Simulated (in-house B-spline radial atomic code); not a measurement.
Whole-atom quantities along the 27-electron series, configuration [Ar] 3d9. Computed with an all-electron radial atomic-structure program (B-spline basis): non-relativistic Hartree-Fock, average of the configuration, point nuclei.

This level leaves out relativity, spin-orbit splitting included, which matters for heavy ions.

| ion | Z | E/Z² (Eh) | Σ<r²> (bohr²) | n(0)/Z³ (bohr⁻³) | Lamb diamagnetic shielding (ppm) | repulsion over attraction |
| --- | --- | --- | --- | --- | --- | --- |
| No75+ | 102 | -2.6133 | 0.36208 | 0.71985 | 10029.9 | 0.056515 |
| Lr76+ | 103 | -2.6164 | 0.35409 | 0.72003 | 10134.4 | 0.055995 |
| Rf77+ | 104 | -2.6193 | 0.34636 | 0.72021 | 10239 | 0.055485 |
| Db78+ | 105 | -2.6223 | 0.33888 | 0.72038 | 10343.5 | 0.054984 |
| Sg79+ | 106 | -2.6252 | 0.33164 | 0.72055 | 10448 | 0.054492 |
| Bh80+ | 107 | -2.628 | 0.32463 | 0.72072 | 10552.6 | 0.054009 |
| Hs81+ | 108 | ? | ? | ? | ? | ? |
| Mt82+ | 109 | ? | ? | ? | ? | ? |
| Ds83+ | 110 | -2.6362 | 0.30489 | 0.72121 | 10866.2 | 0.052608 |

**Question.** Fill in the row of Hs81+.

**Answer.** E/Z² (Eh): -2.6308; Σ<r²> (bohr²): 0.31784; n(0)/Z³ (bohr⁻³): 0.72089; Lamb diamagnetic shielding (ppm): 10657.1; repulsion over attraction: 0.053534.

**Question.** Fill in the row of Mt82+.

**Answer.** E/Z² (Eh): -2.6335; Σ<r²> (bohr²): 0.31127; n(0)/Z³ (bohr⁻³): 0.72105; Lamb diamagnetic shielding (ppm): 10761.7; repulsion over attraction: 0.053067.

**Question.** With what power of Z does the column «Σ<r²> (bohr²)» change over this range?

**Answer.** A fit of the logarithm of its size against log Z from Z = 102 to 110 has slope -2.28. Unscreened non-relativistic hydrogenic orbitals would give -2.

Cost: 9 timed runs behind this took 0.03 to 0.1 s of wall time each (median 0.04 s), on one thread (processor not recorded).
